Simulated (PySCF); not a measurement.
Species: C₈H₇BrO.
Cartesian coordinates in Å at the PBE0-D3(BJ)/def2-SVP level; atoms count from 1:
```xyz
17
C8H7BrO angstrom
C     -1.630   -1.404    0.350
C     -0.359   -0.630    0.175
C      0.859   -1.274    0.421
C      2.081   -0.622    0.283
C      2.119    0.712   -0.113
C      0.929    1.378   -0.369
C     -0.307    0.730   -0.231
C     -1.579    1.441   -0.493
O     -2.677    1.019   -0.352
Br    -1.409    3.302   -1.163
H     -1.404   -2.443    0.624
H     -2.265   -0.962    1.132
H     -2.239   -1.402   -0.565
H      0.840   -2.322    0.730
H      3.009   -1.163    0.487
H      3.071    1.235   -0.224
H      0.942    2.422   -0.681
```

Level: PBE0/pcSseg-1 in PySCF, non-relativistic, on one gas-phase PBE0-D3(BJ)/def2-SVP geometry that isn't relaxed in the solvent. The solvent is an IEF-PCM continuum (Bondi radii, 1.10 Å for H, scaled by 1.2). Only the electrostatic response of the medium enters. Spin–orbit coupling is left out although an atom past zinc is present.

| run | E − E(gas) (kcal/mol) | HOMO (eV) | HOMO–LUMO gap (eV) | dipole (D) |
| --- | --- | --- | --- | --- |
| gas | 0.00 | -7.71 | 5.52 | 3.85 |
| P | -1.79 | -7.62 | 5.45 | 4.34 |
| Q | -3.28 | -7.57 | 5.40 | 4.74 |

Question: The runs were made in chloroform and cyclohexane. Which run belongs to which solvent?

Answer: P = cyclohexane, Q = chloroform. The dielectric constants are 2.017 (cyclohexane), 4.711 (chloroform), and the energy falls further as ε rises. In this model the ground state sees the solvent through ε alone.

Question: How constant is the ratio of the lowering to (ε − 1)/(2ε + 1)?

Answer: 
```csv
solvent,(ε − 1)/(2ε + 1),E − E(gas) (kcal/mol),ratio (kcal/mol),polarisation term (kcal/mol)
cyclohexane,0.202,-1.79,-8.9,-1.91
chloroform,0.356,-3.28,-9.2,-3.67
```

The ratio changes by +3.7 % in size from cyclohexane to chloroform. The polarisation term is half the interaction of the solute with the induced surface charges.

Time: 56 s wall; peak memory 1.3 GiB. Hardware: Arm Neoverse V2, one thread, shared host with 192 logical CPUs at a one-minute load of 220. This is the whole shielding run at PBE0/pcSseg-1 in chloroform, SCF included.
